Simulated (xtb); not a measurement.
xtb was given this input:
```
$ xtb mol.xyz --gfn 1 --uhf 1 --alpb benzene --json

# file mol.xyz
26

C      3.79551833     1.05668559     0.47671549
C      2.97078760    -0.15137827     0.03574709
N      1.59815155     0.08325069     0.19528525
Si     0.33858793    -0.98820113    -0.10010172
N     -1.03089899    -0.03766488     0.39780868
C     -2.23672667    -0.68323723     0.80686329
C     -2.97449729    -1.39850284    -0.32855845
C     -1.06691147     1.36784790     0.14421686
C     -1.57214300     1.73780857    -1.25374648
H      4.85758375     0.85595104     0.35928471
H      3.58908112     1.28351768     1.51917645
H      3.53001657     1.92402829    -0.12204740
H      3.20503351    -0.39927559    -1.01337782
H      3.27684778    -1.03620774     0.61759152
H      0.27454706    -2.20184359     0.73253205
H      0.21461642    -1.45078354    -1.50171092
H     -1.97754326    -1.43307055     1.56276927
H     -2.90527168     0.05210016     1.26829047
H     -2.33533697    -2.16355096    -0.75877365
H     -3.25064475    -0.69851899    -1.11207984
H     -3.87740016    -1.86688826     0.05656805
H     -0.03807611     1.72244931     0.24362520
H     -1.69538410     1.85896820     0.89747116
H     -2.62256715     1.48074746    -1.36984618
H     -1.45966307     2.80726034    -1.41390673
H     -0.99300288     1.20548992    -2.00322696
```

### Question
What does this run give for the total energy, partial charges in atom order, dipole moment?

### Answer

The total energy comes out as -30.1043 Eh. The partial charges in atom order is C1 -0.10, C2 0.12, N3 -0.37, Si4 0.32, N5 -0.28, C6 0.10, C7 -0.09, C8 0.10, C9 -0.09, H10 0.02, H11 0.03, H12 0.03, H13 0.03, H14 0.04, H15 -0.08, H16 -0.09, H17 0.03, H18 0.02, H19 0.04, H20 0.03, H21 0.03, H22 0.04, H23 0.02, H24 0.03, H25 0.03, H26 0.04 and the dipole moment is 1.34 D.
